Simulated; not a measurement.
Gas-phase electronic energies from the program, PBE0-D4/def2-TZVP geometries. CCSD(T)/CBS adds triple-zeta CCSD(T) − MP2 to the extrapolated MP2 energy (def2 sets, frozen cores). This one scheme is used for every species. Functionals use def2-TZVPP. One conformer a species, not always the lowest.

Consider the ligand exchange at the Al–N bond: `C[NH][AlH][F]` + `O[SiH3]` → `[F][AlH][O][SiH3]` + CH₃NH₂.

```csv
level,ΔE (kJ/mol)
ωB97M-V,-68.7
r2SCAN0,-70.6
```

Task: What does CCSD(T)/CBS give? (Best estimate.)

Result: Computed: -70.0 kJ/mol. The listed levels differ from it by 1.3, -0.6 kJ/mol.

Largest T1 diagnostic among the species: 0.012.

In def2-TZVPP, CCSD(T) changes the Hartree–Fock value by +13.4 kJ/mol (the triples alone add +2.2 kJ/mol) and MP2 changes it by +13.7 kJ/mol. From BLYP to BHLYP (50 % exact exchange), in def2-TZVPP and without D4, ΔE moves by −7.9 kJ/mol. Leaving LDA and LC-ωPBE aside and taking each functional with its dispersion term where it has one, the values, not all of them listed here, spread over 15.5 kJ/mol, from BHLYP-D4 to revPBE-D4. LDA lies +4.5 kJ/mol from PBE without D4.

CCSD(T)/CBS has its own doubt, a few kJ/mol and more with outer-core shells, so smaller differences from it don't rank the levels.

Wall-clock times of runs on species here (6 to 9 atoms): revPBE-D4/def2-TZVPP single point (4 runs), 0.8 to 2.3 s each; PBE0-D4/def2-TZVP vibrational analysis (4 runs), 22 s to 2.2 min each. They ran on 2 threads of AMD EPYC 7R13 (where recorded). Some hosts were shared, so the times are rough. The program was a development build.
